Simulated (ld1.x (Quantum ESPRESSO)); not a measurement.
# Cutoff test, zirconium (Zr), RRKJ

```
Element                 : Zr
Generator               : ld1.x (Quantum ESPRESSO) 7.5
Type                    : norm-conserving RRKJ (Kleinman–Bylander form)
Functional              : PBE
Relativity              : scalar-relativistic
Frozen core             : [Ar] 3d10
Valence charge          : 12
Reference configuration : 4s2 4p6 4d2 5s2 5p0
Partial waves           : 4s (bound): rc 1.70 bohr; 4p (bound): rc 1.80 bohr; 4d (bound): rc 2.45 bohr
Local potential         : the d channel
Core correction         : none
```

Occupied shells without a wave of their own: 5s. They enter only through the test configuration that unscreens the potential.

The pseudo-atom Hamiltonian at the reference potential is diagonalised in spherical Bessel functions j_l(qr) that vanish at 20 bohr, with q² up to the cutoff. All-electron valence levels (Ry): 4s -4.0060, 5s -0.3263, 4p -2.3859, 5p -0.1080, 4d -0.2645.

Task: How do the lowest levels (Ry) of each channel move with the cutoff, and are there ghosts?

Result:

```tsv
cutoff (Ry)	s #1	s #2	p #1	p #2	p #3	d #1	d #2	f #1	Σ f·Δε (mRy)
8	-3.6371	-0.2944	-2.0788	-0.0838	0.0509	-0.0832	0.0593	0.1010	3006.5
12	-3.7078	-0.2965	-2.3242	-0.1010	0.0460	-0.1748	0.0524	0.1010	1205.4
18	-3.8763	-0.3096	-2.3754	-0.1065	0.0446	-0.2457	0.0493	0.1010	392.8
25	-3.9655	-0.3196	-2.3772	-0.1068	0.0445	-0.2619	0.0487	0.1010	151.4
40	-4.0056	-0.3260	-2.3852	-0.1071	0.0444	-0.2645	0.0486	0.1010	5.5
50	-4.0057	-0.3261	-2.3858	-0.1071	0.0444	-0.2645	0.0486	0.1010	1.5
60	-4.0059	-0.3261	-2.3858	-0.1071	0.0444	-0.2645	0.0486	0.1010	0.9
80	-4.0060	-0.3261	-2.3859	-0.1071	0.0444	-0.2645	0.0486	0.1010	0.2
400	-4.0060	-0.3261	-2.3859	-0.1071	0.0444	-0.2645	0.0486	0.1010	0.0
```

Result: no extra level below or beside the all-electron valence levels (s, p, d, f tested); 10 mRy is reached at 40 Ry and 1 mRy at 60 Ry.

Timing: the run behind this took 2.1 s of wall time on one thread (processor not recorded).
